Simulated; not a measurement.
Starting geometry of a relaxation: CrO2F2, start shape: seesaw, trans F/F.

```xyz
5

Cr    -0.1881    -0.3258     0.0000
F     -0.1881    -0.3258     1.9981
F     -0.1881    -0.3258    -1.9981
O      1.6928    -0.3258     0.0000
O     -1.1285     1.3031     0.0000
```
Charge 0, spin multiplicity 1.

Level of theory: PBE0-D3(BJ)/def2-TZVP, restricted as run.

After 9 energy evaluations the energy has fallen by 182.2 kcal/mol and the intended bonds are there, in a shape that is tetrahedral. The end point (C2v): minimum.

Final distances Cr1–F2 1.699 Å, Cr1–F3 1.699 Å, Cr1–O4 1.535 Å, Cr1–O5 1.535 Å; angles at Cr1 108, 110, 110, 110, 110, 110°.

Bonds are judged by distance (1.2 times the sum of covalent radii, 1.32 for bridging hydrogen, 1.5 where pieces are held stiffly; atoms across a flat four-ring of two O, N, S or halogen bridges, and doubly bridged s-block atoms, are not joined).
